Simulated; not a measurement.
Cu(CO)Br (CuCBrO). Total charge 0; singlet. Geometry PBE0-D4/def2-SVP; atoms count from 1.

| atom | x (Å) | y (Å) | z (Å) |
| --- | --- | --- | --- |
| Cu1 | -0.023 | 0.620 | -0.153 |
| C2 | 0.029 | -1.151 | 0.259 |
| O3 | 0.071 | -2.247 | 0.528 |
| Br4 | -0.076 | 2.779 | -0.634 |

Estimate the Mulliken populations from the PBE0/def2-TZVP orbitals of the program.


```json
{"atom": "Cu1", "charge (e)": "0.30", "d electrons": "9.73"}
{"atom": "C2", "charge (e)": "0.03", "d electrons": "–"}
{"atom": "O3", "charge (e)": "0.03", "d electrons": "–"}
{"atom": "Br4", "charge (e)": "-0.36", "d electrons": "–"}
```
Mulliken values and Mayer orders depend strongly on the basis.

And the Mayer bond orders between bonded heavy atoms (over 0.3)?

Cu1–C2 0.79 (1.82 Å); Cu1–Br4 1.04 (2.21 Å); C2–O3 2.38 (1.13 Å).
